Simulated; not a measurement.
Input file:

```yaml
crystal:
  periodic: [false, false, false]
  atoms:
    - { symbol: B, position_ang: [0.0, 0.0, 0.0] }
    - { symbol: F, position_ang: [0.0, 0.0, 1.67] }
    - { symbol: H, position_ang: [1.0305, 0.0, -0.595] }
    - { symbol: H, position_ang: [-1.0305, 0.0, -0.595] }
    - { symbol: Br, position_ang: [0.0978, -2.2185, 0.7379] }
    - { symbol: H, position_ang: [0.0469, -1.0647, 1.7044] }
basis:
  gaussian: { orbitals: def2-SVP }
hamiltonian:
  xc: pbe
  dispersion: d4
relax:
  f_tol: 0.15
  max_steps: 25
  restrain:
    - { distance: [0, 4], at: 2.04, k: 30.0 }
    - { distance: [5, 1], at: 0.92, k: 30.0 }
    - { distance: [0, 1], at: 2.52, k: 30.0 }
    - { distance: [5, 4], at: 2.75, k: 30.0 }
output:
  orbitals: {}
```

Command:

```bash
$ dft run input.yaml --threads 1 --pin off --max-ram 2048MiB --backend cpu --events-out ev --progress --plain --runs-dir out
```

Hardware: 1 thread of Arm Neoverse V2, on a shared host.

Problem. Roughly how long does this run take, and how much memory?

Solution. 14 s, with a peak of 0.14 GiB, for 8 ionic steps.
